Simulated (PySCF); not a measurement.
Trends in electronic spectra. Method: TDDFT wB97X-D/def2-SVPD, vertical, gas phase, core orbitals frozen in the response (PySCF 2.14.0, density-fitted response routines). Geometries: GFN2-xTB; one conformer of each isolated species. Triplets are in the Tamm–Dancoff approximation.

Task: Rank by computed lowest singlet excitation energy, lowest first.
A. `F[C@]1(C(Cl)(Cl)Cl)[C@@H]2C[C@@H]21`
B. `C#C[Si@H](O)O/C=C\Cl`
C. `CSC/P=C\C(F)(F)F`
D. `CC[C@H]1CC[SiH2]O1`
E. `F/C(=C(\F)C#N)[SiH3]`

Result: C (3.94 eV), E (5.66 eV), B (6.08 eV), A (6.56 eV), D (7.24 eV).

```
                             SMILES  S1 (eV)  first f ≥ 0.01 (nm)  α (au)  LUMO (eV)  gap (eV)  HOMO (eV)      S1 mainly
                   CSC/P=C\C(F)(F)F     3.94                  315    99.9      -0.72      7.92      -8.64      H→L (91%)
               N#C/C(F)=C(/F)[SiH3]     5.66                  205    68.3      -0.24      9.89     -10.13    H→L+1 (94%)
               C#C[Si@H](O)O/C=C\Cl     6.08                  190    87.2       1.45     10.24      -8.79  H-1→L+1 (21%)
F[C@]1(C(Cl)(Cl)Cl)[C@@H]2C[C@@H]21     6.56                  180    93.4       0.90     11.17     -10.28    H-1→L (86%)
                 CC[C@H]1CC[SiH2]O1     7.24                  159    85.2       2.17     11.82      -9.65      H→L (86%)
```

H and L stand for HOMO and LUMO.

Mean S1 by what the SMILES shows (count): single bonds only 6.90 eV (2); a double or triple bond but no aromatic ring 5.22 eV (3).

Run times: 5 timed runs behind this (TDDFT wB97X-D/def2-SVPD; inputs of 10 to 19 atoms) needed 30 s to 1.9 min of wall time each (median 76 s), on one thread of various Arm Neoverse and Intel Xeon processors (where recorded). Some hosts were shared, so the times are rough.
